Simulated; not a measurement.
Species: the ruthenium ion Ru2+. Configuration: [Kr] 4d6 (the NIST ground configuration). Calculated with a radial shooting solver on a logarithmic mesh with Libxc functionals: Dirac Kohn-Sham, PBEsol, spin-unpolarised, spherical densities, finite nucleus; open shells fill j = l - 1/2 first; Fermi nuclear charge, rms radius 4.4809 fm.

X-ray form factor f0, the Fourier transform of the density (f0(0) = 42):

sin(theta)/lambda (1/angstrom),f0 (electrons)
0.05,41.439
0.1,39.881
0.15,37.633
0.2,35.051
0.25,32.432
0.3,29.968
0.4,25.821
0.5,22.728
0.6,20.404
0.8,16.902
1,13.957
1.25,10.826
1.5,8.528
2,6.112

The calculation behind this needed 0.15 s of wall time on one thread (processor not recorded).
